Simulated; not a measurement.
Reactions of `C[SiH2][SiH]([AlH2])Cl`.

Program: an electronic-structure code. Geometries: PBE0-D4/def2-TZVP. ΔE: electronic, gas phase. CCSD(T)/CBS is the MP2 limit (def2-TZVPP, def2-QZVPP) plus CCSD(T) − MP2 in def2-TZVPP, frozen cores. This one scheme is used for every species. Functionals use def2-TZVPP. Triplets are unrestricted, without spin–orbit coupling. For As, Se outer-core shells are correlated without core-valence functions, which leaves a few kJ/mol of doubt a bond. Scalar relativity is left out up to krypton. One conformer a species, not always the lowest. Close contacts that the SMILES don't draw, and that count in the energies: Al···F 2.01 Å in `CB(F)[NH][AlH2]`.

```json
{"reaction": "`C[SiH2][SiH]([AlH2])Cl` + `C[SeH]` → `C[SiH2][Se]C` + `[AlH2][SiH2]Cl`", "CCSD(T)/CBS(def2) (kJ/mol)": "-59"}
{"reaction": "`C[SiH2][SiH]([AlH2])Cl` + `CB(N)F` → `CB(F)[NH][AlH2]` + `C[SiH2][SiH2]Cl`", "CCSD(T)/CBS(def2) (kJ/mol)": "-90"}
{"reaction": "`C[SiH2][SiH]([AlH2])Cl` + SiH₄ → `[AlH2][SiH]([SiH3])Cl` + `C[SiH3]`", "CCSD(T)/CBS(def2) (kJ/mol)": "-1"}
{"reaction": "`C[SiH2][SiH]([AlH2])Cl` + `O[AsH][SiH3]` → `C[SiH2][AsH]O` + `[AlH2][SiH]([SiH3])Cl`", "CCSD(T)/CBS(def2) (kJ/mol)": "-6"}
{"reaction": "`C[SiH2][SiH]([AlH2])Cl` → `[AlH2][SiH]([SiH3])Cl` + `[CH2]` (triplet)", "CCSD(T)/CBS(def2) (kJ/mol)": "?"}
{"reaction": "`C[SiH2][SiH]([AlH2])Cl` + CH₄ → `C[SiH2][SiH](C)Cl` + `[AlH3]`", "CCSD(T)/CBS(def2) (kJ/mol)": "10"}
{"reaction": "`C[SiH2][SiH]([AlH2])Cl` + H₂ → `[AlH2][SiH2]Cl` + `C[SiH3]`", "CCSD(T)/CBS(def2) (kJ/mol)": "?"}
{"reaction": "`C[SiH2][SiH]([AlH2])Cl` + `N=C=CO` → `N=C=C[O][AlH2]` + `C[SiH2][SiH2]Cl`", "CCSD(T)/CBS(def2) (kJ/mol)": "-138"}
{"reaction": "`C[SiH2][SiH]([AlH2])Cl` + `CNB(F)S` → `CN(C)B(F)S` + `[AlH2][SiH]([SiH3])Cl`", "CCSD(T)/CBS(def2) (kJ/mol)": "61"}
{"reaction": "`C[SiH2][SiH]([AlH2])Cl` + H–F → `C[SiH2][SiH](F)Cl` + `[AlH3]`", "CCSD(T)/CBS(def2) (kJ/mol)": "?"}
```

Problem. Fill in the missing values. (Best estimate.)

Solution. Computed: `C[SiH2][SiH]([AlH2])Cl` → `[AlH2][SiH]([SiH3])Cl` + `[CH2]` (triplet): +475.0 kJ/mol; `C[SiH2][SiH]([AlH2])Cl` + H₂ → `[AlH2][SiH2]Cl` + `C[SiH3]`: -11.7 kJ/mol; `C[SiH2][SiH]([AlH2])Cl` + H–F → `C[SiH2][SiH](F)Cl` + `[AlH3]`: -123.7 kJ/mol.

Largest T1 diagnostic: 0.015, for `N=C=C[O][AlH2]`.

Wall times of runs on species here (2 to 14 atoms): PBE0-D4/def2-TZVPP single point (23 runs), 0.05 to 9.5 s each on 2 to 4 threads, plus one NVIDIA H100 GPU for 2 of the runs; CCSD(T)/def2-TZVPP single point (23 runs), 0.1 s to 22 min each on 2 to 4 threads, plus one NVIDIA H100 GPU for 4 of the runs; PBE0-D4/def2-TZVP relaxation (23 runs), 0.15 s to 3.1 min each on 2 to 4 threads, plus one NVIDIA H100 GPU for 2 of the runs; PBE0-D4/def2-TZVP vibrational analysis (17 runs), 0.15 s to 7.8 min each on 2 to 4 threads. They ran on various AMD EPYC, Arm Neoverse and Intel Xeon processors (where recorded). Some hosts and some GPUs were shared, so the times are rough. The program was a development build.
